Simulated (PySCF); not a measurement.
## C2H9HfNO3

C2H9HfNO3 is a molecule, neutral, singlet. The structure, one conformer, was relaxed in the gas phase by PBE0-D3(BJ)/def2-SVP. No frequency run checks that it is a minimum.

SMILES: C[N](C)[Hf]([OH])([OH])[OH]

Coordinates in Å:
```
O1     -1.649   -0.991    1.867
Hf2    -0.003   -0.108    1.348
O3      1.533   -1.194    1.820
O4      0.245    1.679    2.057
N5     -0.082    0.073   -0.688
C6     -0.907   -0.718   -1.564
C7      0.783    0.983   -1.393
H8     -2.335   -1.415    2.378
H9      2.342   -1.699    1.829
H10     0.400    2.464    2.577
H11    -1.566   -0.086   -2.195
H12    -0.306   -1.345   -2.254
H13    -1.557   -1.392   -0.985
H14     0.213    1.701   -2.017
H15     1.388    1.581   -0.690
H16     1.490    0.456   -2.068
```

Shieldings: GIAO PBE0/pcSseg-1, def2-SVP on Hf; none for Hf. Shifts are against computed references at the same level: C TMS (σ 184.4 ppm), H TMS (σ 31.27 ppm). Core levels by delta-SCF with SCAN, pcX-2 on the ionised atom and pcseg-1 elsewhere (x2c-SVPall past Kr), spin-free X2C; from the vacuum level, for chosen atoms.

(1) Give the NMR and core-level values of the distinct atoms.

(2) By CAM-B3LYP/def2-SVPD (TDDFT singlets, Tamm-Dancoff triplets, ionisation by delta-SCF), where does absorption start, and what does vertical ionisation take?

Answers

(1) 
| atoms | bonded to | σ (ppm) | δ (ppm) | core level (eV) |
| --- | --- | --- | --- | --- |
| O1 | 1 Hf + 1 H | 177.5 | - | 1s 537.38 |
| O3 | 1 Hf + 1 H | 191.1 | - | 1s 537.12 |
| O4 | 1 Hf + 1 H | 183.4 | - | 1s 537.27 |
| N5 | 2 C + 1 Hf | 128.3 | - | 1s 403.36 |
| C6 | 1 N + 3 H | 140.0 | 44.4 | 1s 291.02 |
| C7 | 1 N + 3 H | 142.1 | 42.3 | - |
| H8 | 1 O | 28.87 | 2.40 | - |
| H9 | 1 O | 29.13 | 2.13 | - |
| H10 | 1 O | 29.03 | 2.24 | - |
| H11 H12 H13 | 1 C | 28.39 | 2.88 | - |
| H14 H15 H16 | 1 C | 28.51 | 2.76 | - |

Values are those of this one static structure, with the three H of a rotating XH3 group averaged; atoms that internal rotation interchanges would show their mean in an NMR spectrum.

(2) The first singlet with intensity lies at 6.19 eV (f 0.020); what lies below it is dark. The lowest singlet lies at 5.26 eV (f 0.000), the strongest of the first 6 at 6.26 eV (f 0.041), the lowest triplet at 5.15 eV; vertical ionisation takes 7.88 eV.

Shieldings and excitations lack spin-orbit coupling, which matters at and next to atoms heavier than Zn. Atoms past Kr carry effective core potentials, except in core-level runs.

The 3 runs behind this took 3.5 min in all, one thread each of Arm Neoverse V1 on a shared host, launched as `OMP_NUM_THREADS=1 python cluster_run.py task.json out`.
